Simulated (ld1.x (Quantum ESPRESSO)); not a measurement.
Building the PAW potential for terbium (Tb) (PBE, scalar-relativistic).

ld1.x (Quantum ESPRESSO) 7.5 was run on this input:

```
&input
   title='Tb', zed=65., rel=1, dft='PBE', iswitch=3,
   config='[Xe] 4f9 5d0 6s2 6p0',
   nld=4, rlderiv=3.20, eminld=-5.0, emaxld=5.0, deld=0.02
 /
 &inputp
   pseudotype=3, lpaw=.true., tm=.true., lloc=-2, rcloc=1.05,
   nlcc=.true., new_core_ps=.true.,
   which_augfun='BESSEL', rmatch_augfun=1.00,
   file_pseudopw='Tb.UPF', file_wfcaegen='ae.wfc', file_wfcncgen='nc.wfc', file_beta='beta', file_chi='chi', file_wfcusgen='us.wfc'
 /
8
5S  1  0   2.00   0.00  2.20  2.50  0.0
6S  2  0   2.00   0.00  2.20  2.50  0.0
5P  2  1   6.00   0.00  2.10  2.70  0.0
6P  3  1   0.00   0.00  2.10  2.70  0.0
5D  3  2   0.00   0.00  2.60  2.95  0.0
5D  3  2   0.00   2.50  2.60  2.95  0.0
4F  4  3   9.00   0.00  0.95  1.20  0.0
4F  4  3   0.00   4.10  0.95  1.20  0.0
 &test
   configts(1)='4f9 5s2 5p6 5d0 6s2 6p0'
 /
```

Command:

```bash
ld1.x < Tb.in > Tb.out
```

Resulting log (shortened: banner, matrices, multipoles, cross overlaps and the repeated all-electron block are left out):

```
Program LD1 v.7.5
     --------------------------- All-electron run ----------------------------

     Tb
     scalar relativistic calculation

     atomic number is 65.00
     dft =PBE   lsd =0 sic =0 latt =0  beta=0.20 tr2=1.0E-14
     Exchange-correlation= PBE
                           (   1   4   3   4   0   0   0)
     mesh =1263 r(mesh) =  99.54529 a.u. xmin = -7.00 dx = 0.01250
     1 Ry =  13.60569312 eV, c = 137.03599908

     n l     nl                  e(Ry)          e(Ha)          e(eV)
     1 0     1S 1( 2.00)     -3811.8057     -1905.9029    -51862.2592
     2 0     2S 1( 2.00)      -631.8709      -315.9354     -8597.0414
     2 1     2P 1( 6.00)      -561.4285      -280.7143     -7638.6239
     3 0     3S 1( 2.00)      -140.1452       -70.0726     -1906.7726
     3 1     3P 1( 6.00)      -118.4253       -59.2126     -1611.2582
     4 0     4S 1( 2.00)       -27.7556       -13.8778      -377.6348
     4 1     4P 1( 6.00)       -20.6065       -10.3033      -280.3658
     3 2     3D 1(10.00)       -90.1443       -45.0722     -1226.4764
     5 0     5S 1( 2.00)        -3.4900        -1.7450       -47.4834
     5 1     5P 1( 6.00)        -1.8249        -0.9125       -24.8292
     4 2     4D 1(10.00)       -10.7983        -5.3992      -146.9188
     4 3     4F 1( 9.00)        -0.2226        -0.1113        -3.0293
     5 2     5D 1( 0.00)        -0.0956        -0.0478        -1.3001
     6 0     6S 1( 2.00)        -0.2723        -0.1361        -3.7045
     6 1     6P 1( 0.00)        -0.0861        -0.0431        -1.1719

     final scf error:  9.3E-15 reached in  29 iterations

     Etot =  -23417.890058 Ry,  -11708.945029 Ha, -318616.625721 eV

     Ekin =   25206.987023 Ry,   12603.493512 Ha,  342958.529995 eV
     Encl =  -57232.422066 Ry,  -28616.211033 Ha, -778686.771319 eV
     Eh   =    9119.289929 Ry,    4559.644965 Ha,  124074.260275 eV
     Exc  =    -511.744945 Ry,    -255.872472 Ha,   -6962.644673 eV

     normalization and overlap integrals

     s(1S/1S) =  1.000000  <r> =   0.0215  <r2> =    0.0006  r(max) =   0.0136
     s(2S/2S) =  1.000000  <r> =   0.0915  <r2> =    0.0099  r(max) =   0.0772
     s(2P/2P) =  1.000000  <r> =   0.0809  <r2> =    0.0080  r(max) =   0.0632
     s(3S/3S) =  1.000000  <r> =   0.2393  <r2> =    0.0655  r(max) =   0.2205
     s(3P/3P) =  1.000000  <r> =   0.2381  <r2> =    0.0657  r(max) =   0.2150
     s(4S/4S) =  1.000000  <r> =   0.5414  <r2> =    0.3309  r(max) =   0.5031
     s(4P/4P) =  1.000000  <r> =   0.5736  <r2> =    0.3743  r(max) =   0.5289
     s(3D/3D) =  1.000000  <r> =   0.2165  <r2> =    0.0551  r(max) =   0.1761
     s(5S/5S) =  1.000000  <r> =   1.3267  <r2> =    1.9829  r(max) =   1.1772
     s(5P/5P) =  1.000000  <r> =   1.5733  <r2> =    2.8232  r(max) =   1.3507
     s(4D/4D) =  1.000000  <r> =   0.6238  <r2> =    0.4517  r(max) =   0.5491
     s(4F/4F) =  1.000000  <r> =   0.9101  <r2> =    1.1651  r(max) =   0.5561
     s(5D/5D) =  1.000000  <r> =   3.4626  <r2> =   15.4701  r(max) =   2.1183
     s(6S/6S) =  1.000000  <r> =   4.1636  <r2> =   19.7612  r(max) =   3.5364
     s(6P/6P) =  1.000000  <r> =   5.9742  <r2> =   41.2636  r(max) =   4.8337

     ------------------------ End of All-electron run ------------------------

     --------------------- Generating PAW atomic setup --------------------

      Generating local potential from pseudized AE potential:
      Matching radius rcloc =   1.0500
      Enforcing V''(0)=0 (lloc=-2)

      Local pseudo, rcloc= 1.052 Estimated cut-off energy=    28.75 Ry

      Computing core charge for nlcc:

       r > 0.79 : true rho core
      Core charge pseudized with two Bessel functions
      Integrated core pseudo-charge :  26.69
      Wfc-us  5S rcutus= 2.523  Estimated cut-off energy=     9.01 Ry
      Wfc-us  6S rcutus= 2.523  Estimated cut-off energy=    18.36 Ry
      Wfc-us  5P rcutus= 2.720  Estimated cut-off energy=    11.68 Ry
      Wfc-us  6P rcutus= 2.720  Estimated cut-off energy=    21.85 Ry
      Wfc-us  5D rcutus= 2.932  Estimated cut-off energy=    13.14 Ry
      Wfc-us  5D rcutus= 2.932  Estimated cut-off energy=    12.13 Ry
      Wfc-us  4F rcutus= 1.192  Estimated cut-off energy=   111.07 Ry
      Wfc-us  4F rcutus= 1.192  Estimated cut-off energy=   189.45 Ry

     Required augmentation: BESSEL   radius:    1.000000
     Suggested rho cutoff for augmentation: 154.41 Ry

     Estimated PAW energy = -728.466398 Ryd

     ------------------- End of pseudopotential generation -------------------

     Computing logarithmic derivative in   3.22000
     Computing logarithmic derivative in   3.22000
     Computing the partial wave expansion
     R is outside the sphere for l=    0 j= 0.00
     R is outside the sphere for l=    0 j= 0.00
     R is outside the sphere for l=    1 j= 0.00
     R is outside the sphere for l=    1 j= 0.00
     R is outside the sphere for l=    2 j= 0.00
     R is outside the sphere for l=    2 j= 0.00
     R is outside the sphere for l=    3 j= 0.00
     R is outside the sphere for l=    3 j= 0.00

     ---------------------- Testing the pseudopotential ----------------------

     Tb
     scalar relativistic calculation

     atomic number is 65.00   valence charge is 19.00
     dft = SLA  PW   PBX  PBC   lsd =0 sic =0 latt =0  beta=0.20 tr2=1.0E-14
     mesh =1263 r(mesh) =  99.54529 xmin = -7.00 dx = 0.01250

     n l     nl             e AE (Ry)        e PS (Ry)    De AE-PS (Ry)
     4 3     4F   1( 9.00)       -0.22265       -0.22274        0.00010
     1 0     5S   1( 2.00)       -3.48997       -3.49004        0.00007
     2 1     5P   1( 6.00)       -1.82491       -1.82498        0.00007
     3 2     5D   1( 0.00)       -0.09556       -0.09561        0.00005
     2 0     6S   1( 2.00)       -0.27228       -0.27231        0.00003
     3 1     6P   1( 0.00)       -0.08613       -0.08616        0.00003

     eps = 6.2E-15  iter = 19

     Etot =  -23417.890058 Ry,  -11708.945029 Ha, -318616.625721 eV
     Etotps =  -728.466314 Ry,    -364.233157 Ha,   -9911.289114 eV

     Ekin =     492.770447 Ry,     246.385223 Ha,    6704.483479 eV
     Encl =    -953.924005 Ry,    -476.962003 Ha,  -12978.797275 eV
     Ehrt =     244.431988 Ry,     122.215994 Ha,    3325.666615 eV
     Ecxc =    -511.744743 Ry,    -255.872372 Ha,   -6962.641934 eV
     (Ecc =    -101.687881 Ry,     -50.843940 Ha,   -1383.534101 eV)

     ---------------------- End of pseudopotential test ----------------------
```

The ghost test of this file was not conclusive. Its overlap operator is not positive definite in a basis up to 400 Ry (lowest eigenvalue s -0.04, p -0.54), so the file is unfit for use: the generalised eigenproblem breaks down once the basis is large enough, and its test numbers describe a broken file.

Generation and configuration tests took about 2 s on one core of a shared server CPU.
